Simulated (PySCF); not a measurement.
## Finite-field polarisability of S⁺ (sulfur, charge +1)

[Ne] 3s2 3p3, high-spin 4S determinant. Computed with PySCF 2.14 in dyall-av3z, with scalar relativity by spin-free X2C-1e. Frozen: [Ne]. Energy changes in a uniform field (μhartree):

```
axis  F (au)        HF       MP2      CCSD   CCSD(T)
   x  0.0043  -100.114   -97.192   -96.983   -96.953
   x  0.0086  -400.535  -388.855  -388.013  -387.895
```

Task: Derive α along x at CCSD(T) from the two fields.

Result: With ΔE = −αF²/2 − γF⁴/24, α = −(16 ΔE(F) − ΔE(2F))/(6F²) = 10.49 bohr³.

Task: And the mean polarisability at each level?

Result: HF 10.83, MP2 10.51, CCSD 10.49, CCSD(T) 10.49 bohr³.
